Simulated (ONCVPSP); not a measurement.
## francium (Fr): ONCV pseudisation with PBE, scalar-relativistic reference atom.

| Quantity | Value |
| --- | --- |
| Element | francium (Fr) |
| Generator | ONCVPSP 4.0.1 |
| Type | optimised norm-conserving Vanderbilt (ONCV) |
| Functional | PBE |
| Relativity | scalar-relativistic |
| Frozen core | [Xe] 4f14 5d10 |
| Valence charge | 9 |
| Reference configuration | 6s2 6p6 7s0.75 7p0.25 |
| Partial waves | 6s+7s: rc 3.10 bohr, ncon 3, nbas 6, qcut 3.8 1/bohr, 3 projectors, debl 0.2 Ha; 6p+7p: rc 3.90 bohr, ncon 4, nbas 8, qcut 4 1/bohr, 3 projectors, debl 0.4 Ha; d scattering state at 0.26 Ha: rc 3.10 bohr, ncon 4, nbas 8, qcut 3.5 1/bohr, local |
| Local potential | the d channel |
| Core correction | Teter function, fcfact 2, rcfact 1.5 |

In the d channel the program set the typed energies aside and used 0.050 Ha.

* Cutoffs needed: 3.8 Ha and 5.3 Ha (the cutoffs (Ha) at which the residual kinetic energy of the hardest occupied pseudo-wave falls to 1 and 0.1 mHa per electron)
* Ghost test: no bound ghost flagged; no localised positive-energy state flagged
* Largest excitation error: -223 meV (all-electron minus pseudo) for 6s1 6p6 7s1 7p0, out of 4 test configurations
* rms error of d²Exc/dni dnj: 4.01 mHa without and 0.77 mHa with the model core

Run time: the ONCVPSP run behind this took 9.3 s of wall time on one thread (processor not recorded).
